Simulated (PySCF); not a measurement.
Bonds: In1-S2 2.752 Å, S2-C3 1.805 Å, S2-C4 1.804 Å. In1 carries H11, H12, H13; C3 carries H5, H6, H7; C4 carries H8, H9, H10.

Geometry: PBE0-D3(BJ)/def2-SVP; GIAO shifts from PySCF 2.14, gas phase, scalar relativity only through the core potential, averaged over equivalent atoms.

At KT2/pcSseg-1 (def2-TZVP on In) (153 basis functions, 19 s wall time on 1 thread of an Arm Neoverse V2, shared host):
```
             atoms  δ (ppm)
                S2    -63.5
             C3/C4     25.6
       H11/H12/H13     5.20
H5/H6/H7/H8/H9/H10     2.14
```

Shifts are taken against calculated references (same method and geometry level): ³³S (σ = 518.69 ppm) against CS2; ¹³C (σ = 183.22 ppm), ¹H (σ = 31.18 ppm) vs TMS.

Problem. Estimate the result of repeating the calculation with PBE0/pcSseg-1 (def2-TZVP on In).

Solution. 
```json
{"atoms": "S2", "δ at PBE0/pcSseg-1 (def2-TZVP on In)": "-97.5", "change": "-34.0"}
{"atoms": "C3/C4", "δ at PBE0/pcSseg-1 (def2-TZVP on In)": "24.2", "change": "-1.4"}
{"atoms": "H11/H12/H13", "δ at PBE0/pcSseg-1 (def2-TZVP on In)": "5.00", "change": "-0.20"}
{"atoms": "H5/H6/H7/H8/H9/H10", "δ at PBE0/pcSseg-1 (def2-TZVP on In)": "2.09", "change": "-0.05"}
```

References, each an isolated molecule treated in the same way: ³³S (σ = 495.66 ppm) vs CS2; ¹³C (σ = 184.41 ppm), ¹H (σ = 31.27 ppm) against TMS.

The largest change is at S2 (sulfur bonded to 2 C, In). Cost: 153 basis functions, 16 s wall time on 1 thread of an Arm Neoverse V2, shared host.

In is described by an effective core potential, so it has no shielding of its own here; spin–orbit effects on the atoms bonded to it, which can be large, are absent, and the values of these neighbours are rough.
